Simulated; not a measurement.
Question: A nucleus of charge 100.8 with 100 electrons, configuration [Rn] 5f12 7s2. Calculated with a radial shooting solver on a logarithmic mesh with Libxc functionals: scalar-relativistic Kohn-Sham, LDA (Slater exchange, Perdew-Wang correlation), spin-polarised, spherical densities, finite nucleus; open shells are filled with parallel spins first (spin-orbit coupling, left out, can overturn this in heavy ions); Fermi nuclear charge, rms radius 5.89 fm (estimated from 0.836 A^(1/3) + 0.57 fm). Some entries of the table are withheld. Estimate them.

| orbital | occ. | eigenvalue (eV) | r(max) (bohr) | <r^2> (bohr^2) |
|---|---|---|---|---|
| 1s down | 1 | -145380.4 | 0.006811 | 0.0002002 |
| 1s up | 1 | -145380.4 | 0.006811 | 0.0002002 |
| 2s up | 1 | -28195.50 | 0.04171 | 0.002953 |
| 2s down | 1 | -28195.49 | 0.04171 | 0.002953 |
| 2p up | 3 | -22592.59 | 0.03670 | 0.002789 |
| 2p down | 3 | -22592.57 | 0.03670 | 0.002789 |
| 3s up | 1 | -7327.169 | 0.1189 | 0.01897 |
| 3s down | 1 | -7326.873 | 0.1189 | 0.01897 |
| 3p up | 3 | -5803.627 | 0.1241 | 0.02118 |
| 3p down | 3 | -5803.316 | 0.1241 | 0.02118 |
| 3d up | 5 | -4661.691 | 0.1019 | 0.01779 |
| 3d down | 5 | -4661.436 | 0.1019 | 0.01779 |
| 4s up | 1 | -1967.552 | 0.2636 | 0.08588 |
| 4s down | 1 | -1967.334 | 0.2636 | 0.08588 |
| 4p up | 3 | -1471.714 | 0.2864 | 0.1031 |
| 4p down | 3 | -1471.512 | 0.2864 | 0.1031 |
| 4d up | 5 | -1036.942 | 0.2888 | 0.1113 |
| 4d down | 5 | -1036.719 | 0.2888 | 0.1113 |
| 4f up | 7 | -599.2008 | 0.2463 | 0.1048 |
| 4f down | 7 | -598.8923 | 0.2463 | 0.1048 |
| 5s up | 1 | -461.8689 | 0.5349 | 0.3479 |
| 5s down | 1 | -460.9807 | 0.5347 | 0.3475 |
| 5p up | 3 | -301.8181 | 0.6000 | 0.4510 |
| 5p down | 3 | -300.7375 | 0.5997 | 0.4506 |
| 5d up | 5 | -152.1025 | 0.6682 | 0.6069 |
| 5d down | 5 | -150.9000 | 0.6678 | 0.6066 |
| 6s up | 1 | -71.9520 | (1) | 1.670 |
| 6s down | 1 | -70.9651 | (2) | 1.679 |
| 6p up | 3 | (3) | 1.363 | 2.726 |
| 6p down | 3 | (4) | 1.367 | 2.757 |
| 5f up | 7 | -16.2647 | 0.8051 | 1.356 |
| 5f down | 5 | -15.1474 | 0.8051 | 1.386 |
| 7s up | 1 | -9.9367 | (5) | 12.32 |
| 7s down | 1 | -9.8360 | (6) | 12.48 |

Answer: 
(1) 6s up r(max) (bohr): 1.117
(2) 6s down r(max) (bohr): 1.118
(3) 6p up eigenvalue (eV): -34.7847
(4) 6p down eigenvalue (eV): -34.1048
(5) 7s up r(max) (bohr): 2.880
(6) 7s down r(max) (bohr): 2.899

The calculation behind this needed 0.37 s of wall time on one thread (processor not recorded).
